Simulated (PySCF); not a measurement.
C4H12Cl2In2, neutral, multiplicity 1. Atoms are numbered in the order given.

```xyz
20

In     1.8642    -0.0372     0.0422
In    -1.8644     0.0371     0.0232
Cl     0.0382     1.7909    -0.2435
C      2.1604    -0.0699     2.1643
H      2.2620    -1.1095     2.5065
H      1.2802     0.3835     2.6406
H      3.0579     0.4952     2.4521
C      2.8421    -0.0374    -1.8626
H      3.8377    -0.4991    -1.8057
H      2.9411     0.9975    -2.2194
H      2.2175    -0.6032    -2.5675
Cl    -0.0359    -1.7902    -0.2493
C     -2.1824     0.0638     2.1423
H     -3.0929    -0.4863     2.4184
H     -2.2684     1.1035     2.4885
H     -1.3154    -0.4078     2.6251
C     -2.8227     0.0426    -1.8912
H     -3.0248    -0.9919    -2.2030
H     -2.1402     0.5105    -2.6138
H     -3.7668     0.6045    -1.8656
```
Charge 0, spin multiplicity 1.

The structure is a stationary point at PBE0-D3(BJ)/def2-SVP. The isomer is the one that the SMILES or the coordinates give; other isomers of the formula were not compared. The def2 effective core potentials stand for the cores of In; spin–orbit coupling is left out.

Calculation: PySCF with CAM-B3LYP/def2-SVP.

ESP charges are fitted to the potential on shells at 1.4 to 2.0 van der Waals radii. Atomic charges (e):

| atom | Mulliken | ESP fit |
|---|---|---|
| In1 | … | 0.77 |
| In2 | … | 0.76 |
| Cl3 | … | -0.36 |
| C4 | … | -0.67 |
| H5 | … | 0.15 |
| H6 | … | 0.15 |
| H7 | … | 0.15 |
| C8 | … | -0.61 |
| H9 | … | 0.14 |
| H10 | … | 0.14 |
| H11 | … | 0.13 |
| Cl12 | … | -0.36 |
| C13 | … | -0.65 |
| H14 | … | 0.15 |
| H15 | … | 0.15 |
| H16 | … | 0.15 |
| C17 | … | -0.62 |
| H18 | … | 0.15 |
| H19 | … | 0.13 |
| H20 | … | 0.14 |

**Question.** What belongs in the gaps? (Estimate from the structure and the level; the computed values follow.)

**Answer.** 
- In1, Mulliken: 0.53
- In2, Mulliken: 0.53
- Cl3, Mulliken: -0.34
- C4, Mulliken: -0.25
- H5, Mulliken: 0.05
- H6, Mulliken: 0.06
- H7, Mulliken: 0.05
- C8, Mulliken: -0.25
- H9, Mulliken: 0.05
- H10, Mulliken: 0.05
- H11, Mulliken: 0.06
- Cl12, Mulliken: -0.34
- C13, Mulliken: -0.25
- H14, Mulliken: 0.05
- H15, Mulliken: 0.05
- H16, Mulliken: 0.06
- C17, Mulliken: -0.25
- H18, Mulliken: 0.05
- H19, Mulliken: 0.06
- H20, Mulliken: 0.05
